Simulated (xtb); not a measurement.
xtb input (GFN2-xTB):

```bash
xtb mol.xyz --gfn 2 --ohess tight --chrg 0 --uhf 0
```
mol.xyz:
```
3

O     -1.50565637     0.05025690    -0.00109207
Si    -0.01942168     0.02910420     0.01258348
O      1.49470402    -0.03161313     0.00434203
```

Output:

```
           -------------------------------------------------
          |                Calculation Setup                |
           -------------------------------------------------

           -------------------------------------------------
          |                 G F N 2 - x T B                 |
           -------------------------------------------------

        Reference                      10.1021/acs.jctc.8b01176
      * Hamiltonian:
        H0-scaling (s, p, d)           1.850000    2.230000    2.230000
        zeta-weighting                 0.500000
      * Dispersion:
        s8                             2.700000
        a1                             0.520000
        a2                             5.000000
        s9                             5.000000
      * Repulsion:
        kExp                           1.500000    1.000000
        rExp                           1.000000
      * Coulomb:
        alpha                          2.000000
        third order                    shell-resolved
        anisotropic                    true
        a3                             3.000000
        a5                             4.000000
        cn-shift                       1.200000
        cn-exp                         4.000000
        max-rad                        5.000000

          ...................................................
          :                      SETUP                      :
          :.................................................:
          :  # basis functions                  18          :
          :  # atomic orbitals                  17          :
          :  # shells                            7          :
          :  # electrons                        16          :
          :  max. iterations                   250          :
          :  Hamiltonian                  GFN2-xTB          :
          :  restarted?                      false          :
          :  GBSA solvation                  false          :
          :  PC potential                    false          :
          :  electronic temp.          300.0000000     K    :
          :  accuracy                    1.0000000          :
          :  -> integral cutoff          0.2500000E+02      :
          :  -> integral neglect         0.1000000E-07      :
          :  -> SCF convergence          0.1000000E-05 Eh   :
          :  -> wf. convergence          0.1000000E-03 e    :
          :  Broyden damping             0.4000000          :
          :  net charge                          0          :
          :  unpaired electrons                  0          :
          ...................................................

 iter      E             dE          RMSdq      gap      omega  full diag
   1    -10.0120394 -0.100120E+02  0.320E+01    6.87       0.0  T
   2    -10.0360916 -0.240522E-01  0.228E+01    6.86       1.0  T
   3    -10.0235937  0.124979E-01  0.397E+00    7.85       1.0  T
   4    -10.0398097 -0.162160E-01  0.251E+00    7.29       1.0  T
   5    -10.0391005  0.709203E-03  0.155E+00    7.97       1.0  T
   6    -10.0434052 -0.430468E-02  0.357E-01    7.76       1.0  T
[...]
                 x           y           z       tot (Debye)
 q only:        0.000      -0.000      -0.000
   full:        0.000      -0.000      -0.000       0.000
molecular quadrupole (traceless):
                xx          xy          yy          xz          yz          zz
 q only:       -3.876       0.159       1.936      -0.011       0.000       1.940
  q+dip:       -4.080       0.167       2.038      -0.011       0.000       2.042
   full:       -9.856       0.404       4.922      -0.027       0.001       4.933

           -------------------------------------------------
          |                Geometry Summary                 |
           -------------------------------------------------

      molecular mass/u    :       60.0843085
   center of mass at/Å    :       -0.0101233       0.0159106       0.0052748
  moments of inertia/u·Å² :        0.3187604E-07   0.7114205E+02   0.7114205E+02
rotational constants/cm⁻¹ :        0.5288496E+09   0.2369574E+00   0.2369574E+00

 * 2 selected distances

     #   Z          #   Z                                           value/Å
     1   8 O        2  14 Si                                      1.4910743 (max)
     2  14 Si       3   8 O                                       1.4910536 (min)

 * 1 distinct bonds (by element types)

   Z      Z             #   av. dist./Å        max./Å        min./Å
   8 O   14 Si          2     1.4910639     1.4910743     1.4910536

           -------------------------------------------------
          |               Frequency Printout                |
           -------------------------------------------------
 vibrational frequencies (cm⁻¹)
eigval :        0.00     0.00     0.00     0.00     0.00   341.43
eigval :      341.47  1179.82  1694.77
 reduced masses (amu)
   1: 16.00   2: 16.00   3: 21.65   4: 21.65   5: 21.65   6: 22.43   7: 22.43   8: 16.00
   9: 22.44
 IR intensities (km·mol⁻¹)
   1:  0.00   2:  0.00   3:  0.00   4:  0.00   5:  0.00   6:139.04   7:139.04   8:  0.00
   9:267.84
 Raman intensities (Ä⁴*amu⁻¹)
   1:  0.00   2:  0.00   3:  0.00   4:  0.00   5:  0.00   6:  0.00   7:  0.00   8:  0.00
   9:  0.00
 output can be read by thermo (or use thermo option).
 writing <g98.out> molden fake output.
 recommended (thermochemical) frequency scaling factor: 1.0
           -------------------------------------------------
          |             Thermodynamic Functions             |
           -------------------------------------------------

din symmetry found (for desy threshold:  0.10E+00) used in thermo

          ...................................................
          :                      SETUP                      :
          :.................................................:
          :  # frequencies                           4      :
          :  # imaginary freq.                       0      :
          :  linear?                              true      :
          :  only rotor calc.                    false      :
          :  symmetry                              din      :
          :  rotational number                       2      :
          :  scaling factor                  1.0000000      :
          :  rotor cutoff                   50.0000000 cm⁻¹ :
          :  imag. cutoff                  -20.0000000 cm⁻¹ :
          :.................................................:

    mode    ω/cm⁻¹     T·S(HO)/kcal·mol⁻¹    T·S(FR)/kcal·mol⁻¹   T·S(vib)
   ------------------------------------------------------------------------
   ------------------------------------------------------------------------

   temp. (K)  partition function   enthalpy   heat capacity  entropy
                                   cal/mol     cal/K/mol   cal/K/mol   J/K/mol
 298.15  VIB   1.54                  478.191      3.441      2.461
Note: The following floating-point exceptions are signalling: IEEE_DENORMAL
normal termination of xtb
         ROT   437.                  592.502      1.987     14.071
         INT   673.                 1070.692      5.428     16.532
         TR   0.451E+27             1481.254      4.968     38.182
         TOT                        2551.9463    10.3960    54.7143   228.9246

       T/K    H(0)-H(T)+PV         H(T)/Eh          T*S/Eh         G(T)/Eh
   ------------------------------------------------------------------------
    298.15    0.406679E-02    0.121713E-01    0.259965E-01   -0.138252E-01
   ------------------------------------------------------------------------

         :::::::::::::::::::::::::::::::::::::::::::::::::::::
         ::                  THERMODYNAMIC                  ::
         :::::::::::::::::::::::::::::::::::::::::::::::::::::
         :: total free energy          -9.981003815499 Eh   ::
         ::.................................................::
         :: total energy               -9.967178625355 Eh   ::
         :: zero point energy           0.008104554399 Eh   ::
         :: G(RRHO) w/o ZPVE           -0.021929744543 Eh   ::
         :: G(RRHO) contrib.           -0.013825190144 Eh   ::
         :::::::::::::::::::::::::::::::::::::::::::::::::::::

optimized geometry written to: xtbopt.xyz

           -------------------------------------------------
          | TOTAL ENERGY               -9.967178625355 Eh   |
          | TOTAL ENTHALPY             -9.955007285736 Eh   |
          | TOTAL FREE ENERGY          -9.981003815499 Eh   |
          | GRADIENT NORM               0.000063389536 Eh/α |
          | HOMO-LUMO GAP               7.870736848564 eV   |
           -------------------------------------------------

------------------------------------------------------------------------
------------------------------------------------------------------------
 total:
 SCF:
 ANC optimizer:
 analytical hessian:
```
